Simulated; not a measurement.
Zn3+, configuration [Ar] 3d9.

Method: scalar-relativistic Kohn-Sham, PBE, spin-polarised, spherical densities, point nucleus; open shells are filled with parallel spins first; computed with a radial shooting solver on a logarithmic mesh with Libxc functionals.

Energy parts (eV):
part                       energy
total                  -48803.589
kinetic                 49583.418
electron-nucleus      -116482.186
Hartree                 20010.794
exchange-correlation    -1915.614

Orbitals (lengths in bohr, moments of r in powers of bohr):
orbital  occ.  eigenvalue (eV)       <r^4>
1s down     1        -9568.277  0.00002983
1s up       1        -9568.276  0.00002983
2s up       1        -1201.215    0.006331
2s down     1        -1200.540    0.006321
2p up       3        -1046.818    0.004694
2p down     3        -1046.313    0.004684
3s up       1        -171.6740      0.4529
3s down     1        -170.4238      0.4552
3p up       3        -125.6490      0.5993
3p down     3        -124.4209      0.6045
3d up       5         -51.2775       1.724
3d down     4         -50.1057       1.799
4s up       0         -35.7193       31.10
4s down     0         -35.3825       31.75
4p up       0         -26.7645       57.33
4p down     0         -26.5073       58.74

The highest occupied level is 3d down at -50.106 eV. Summed over all electrons, <r^2> = 12.73 bohr^2, which gives a Langevin (diamagnetic) susceptibility term of -10.1 x 10^-6 cm^3/mol. Spin moment in Bohr magnetons: 1.

The calculation behind this took 0.38 s of wall time on one thread (processor not recorded).
